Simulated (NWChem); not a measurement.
```csv
,SMILES,formula,geometry optimised at
A,OB(C[SiH3])O,CH7BO2Si,PBE-D3(BJ)/def2-SVP
B,C#CC=C(Cl)Cl,C4H2Cl2,PBE0/def2-SVP
C,[F][PbH],"PbHF, singlet",PBE0-D3(BJ)/def2-TZVP
D,PB(P)O,BP2H5O,PBE-D3(BJ)/def2-SVP
```

Question: Rank by dipole moment, lowest first, as NWChem gives it at B97-2/def2-SVP; def2 core potentials past Kr. Flexible species stand in one conformer each, which need not be the lowest.

Answer: B (0.80 D), D (1.73 D), A (2.65 D), C (3.59 D)
